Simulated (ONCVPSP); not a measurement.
## Scattering properties, ONCV potential for plutonium

ONCVPSP 4.0.1 input, shortened (lines: element, Z, core and valence counts, functional; n l f; lmax; l rc ep ncon nbas qcut; lloc lpopt rc5 dvloc0; l nproj debl; icmod fcfact rcfact), Wu-Cohen, scalar-relativistic:

```
  Pu 94.00   13    4  -118130      upf
    1    0    2.00
    2    0    2.00
    2    1    6.00
    3    0    2.00
    3    1    6.00
    3    2   10.00
    4    0    2.00
    4    1    6.00
    4    2   10.00
    4    3   14.00
    5    0    2.00
    5    1    6.00
    5    2   10.00
    5    3    6.00
    6    0    2.00
    6    1    6.00
    7    0    2.00
    3
    0    2.65    0.00    4    7    4.10
    1    2.35    0.00    3    7    5.00
    2    2.55    0.34    3    6    3.50
    3    1.25    0.00    4    8    9.00
    4    1    0.90    0.00
    0    2    3.40
    1    1    0.70
    2    1    1.50
    3    1    3.00
    3    2.50    1.80
```

In the d channel the program set the typed energies aside and used 0.050 Ha.

The phase is arctan(r·R′/R) of the radial function R(r), unwrapped; energies in Ha, scanned from -3 to 5 Ha. A pole is an energy at which the radial function vanishes at the test radius. The pseudo phase is shifted by a multiple of π to meet the all-electron one at the reference energy, and phase errors are pseudo minus all-electron; the curves can meet again beyond the range given. Levels narrower than the energy grid can be missing from the lists of poles. n/a: not evaluated, since a narrow level or a reset projector energy made the automatic matching unsafe.

Q: For each channel, where are the poles, and over which energies does the pseudopotential scatter like the atom?

A:

```csv
channel,radius (bohr),reference energy (Ha),"poles, all-electron","poles, pseudo",unbroken range about the reference energy with phases within 0.05 rad,phase error 1 Ha above the reference energy (rad)
s,2.70,-0.14,"-1.74, 1.94","-1.74, 1.80, 3.63",below 2.2,-0.004
p,2.38,-0.82,"-0.34, 4.71","-0.35, 3.18",below 0.6,-0.017
d,2.59,0.05,0.92,"0.91, 4.72",n/a,n/a
f,1.27,-0.07,2.56,2.63,the whole range,+0.002
```

Note: ghosts flagged at negative energy: s at -266.8 eV, p at -170.2 eV, d at -49.9 eV; GHOST(+) flags only above 600 eV. A true bound ghost makes a file unfit for plane-wave use.

Phases in the p channel:

```json
{"E (Ha)": "-2.98", "all-electron": "1.314", "pseudo": "1.313"}
{"E (Ha)": "-2.54", "all-electron": "1.268", "pseudo": "1.266"}
{"E (Ha)": "-2.10", "all-electron": "1.185", "pseudo": "1.182"}
{"E (Ha)": "-1.66", "all-electron": "0.978", "pseudo": "0.971"}
{"E (Ha)": "-1.22", "all-electron": "-0.057", "pseudo": "-0.071"}
{"E (Ha)": "-0.78", "all-electron": "-1.310", "pseudo": "-1.310"}
{"E (Ha)": "-0.34", "all-electron": "-1.569", "pseudo": "-1.573"}
{"E (Ha)": "0.10", "all-electron": "-1.696", "pseudo": "-1.710"}
{"E (Ha)": "0.54", "all-electron": "-1.818", "pseudo": "-1.863"}
{"E (Ha)": "0.98", "all-electron": "-2.016", "pseudo": "-2.221"}
{"E (Ha)": "1.42", "all-electron": "-2.575", "pseudo": "-3.606"}
{"E (Ha)": "1.86", "all-electron": "-3.815", "pseudo": "-4.358"}
{"E (Ha)": "2.30", "all-electron": "-4.319", "pseudo": "-4.553"}
{"E (Ha)": "2.74", "all-electron": "-4.490", "pseudo": "-4.647"}
{"E (Ha)": "3.18", "all-electron": "-4.576", "pseudo": "-4.712"}
{"E (Ha)": "3.62", "all-electron": "-4.629", "pseudo": "-4.772"}
{"E (Ha)": "4.06", "all-electron": "-4.668", "pseudo": "-4.850"}
{"E (Ha)": "4.50", "all-electron": "-4.699", "pseudo": "-4.996"}
{"E (Ha)": "4.94", "all-electron": "-4.727", "pseudo": "-5.571"}
```

The phases are scanned on a grid, which can step over a narrow ghost, so a range of agreement may be shorter than given.

Run time: the ONCVPSP run behind this took 5.6 s of wall time on one thread (processor not recorded).
